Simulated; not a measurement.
`[NH2][Sn][F]` + `CCC` → `C[CH](C)[Sn][F]` + NH₃  (formal exchange of groups at the Sn–N bond)

Computed with an electronic-structure code on PBE0-D4/def2-TZVP structures; ΔE is electronic, products minus reactants. CBS: MP2 limit from def2 TZ/QZ plus the TZ coupled-cluster correction, frozen cores. This one scheme is used for every species. DFT in def2-TZVPP. Elements past krypton have def2 core potentials. For Sn outer-core shells are correlated without core-valence functions, which leaves a few kJ/mol of doubt a bond. Each species was taken in one conformer, which may not be the lowest.

`[NH2][Sn][F]`:

Z-matrix (Å, degrees):
```
N
Sn 1 2.003
H 1 1.010 2 121.8
H 1 1.008 2 126.2 3 180.0
F 2 1.951 1 92.0 3 0.0
```

`CCC`:

Cartesian coordinates in Å:
```
C -0.840 0.005 -0.973
C -0.381 0.095 0.473
C 1.121 -0.076 0.623
H -0.580 -0.964 -1.408
H -0.363 0.777 -1.585
H -1.921 0.131 -1.062
H -0.682 1.061 0.893
H -0.896 -0.666 1.068
H 1.433 -0.009 1.668
H 1.662 0.693 0.064
H 1.446 -1.048 0.240
```

`C[CH](C)[Sn][F]`:

Cartesian coordinates in Å:
```
C 0.841 -0.252 1.006
C -0.487 0.151 0.380
C -0.764 -0.630 -0.899
Sn -0.444 2.301 -0.087
F 1.074 2.075 -1.300
H 1.675 -0.033 0.333
H 0.868 -1.328 1.219
H 1.034 0.263 1.954
H -1.299 -0.019 1.097
H -0.762 -1.711 -0.710
H -1.738 -0.387 -1.338
H 0.001 -0.430 -1.654
```

NH₃:

Z-matrix (Å, degrees):
```
N
H 1 1.013
H 1 1.013 2 107.1
H 1 1.013 2 107.1 3 -114.5
```

| level | ΔE (kcal/mol) |
| --- | --- |
| revPBE-D4 | 20.6 |
| MP2/def2-TZVPP | 20.9 |
| CCSD(T)/def2-TZVPP | 20.9 |
| SCS-MP2/def2-QZVPP | 22.0 |

(1) What does CCSD(T)/CBS give? (Best estimate.)

Largest T1 diagnostic among the species: 0.017.

Results:

(1) Computed: +21.1 kcal/mol. The listed levels differ from it by -0.5, -0.2, -0.2, 0.9 kcal/mol.

Leaving LDA and LC-ωPBE aside and taking each functional with its dispersion term where it has one, the values, not all of them listed here, spread over 3.3 kcal/mol, from revPBE-D4 to B2PLYP. In def2-TZVPP, CCSD(T) changes the Hartree–Fock value by −4.8 kcal/mol (the triples alone add −0.5 kcal/mol) and MP2 changes it by −4.9 kcal/mol.

CCSD(T)/CBS has its own doubt, a few kJ/mol and more with outer-core shells, so smaller differences from it don't rank the levels.

Wall-clock times of runs on species here (4 to 12 atoms): revPBE-D4/def2-TZVPP single point (4 runs), 0.56 to 2.6 s each; PBE-D4/def2-TZVPP single point (4 runs), 0.9 to 3.1 s each; LC-wPBE/def2-TZVPP single point (2 runs), 0.75 to 3.3 s each; PBE0-D4/def2-TZVP relaxation (4 runs), 2.4 to 34 s each; MP2/def2-QZVPP single point (3 runs), 3.8 to 32 s each; PBE0-D4/def2-TZVP vibrational analysis (4 runs), 7.5 s to 3.4 min each. They ran on 2 to 4 threads of AMD EPYC 7R13 or Arm Neoverse V2 (where recorded). Some hosts were shared, and the program was a development build.
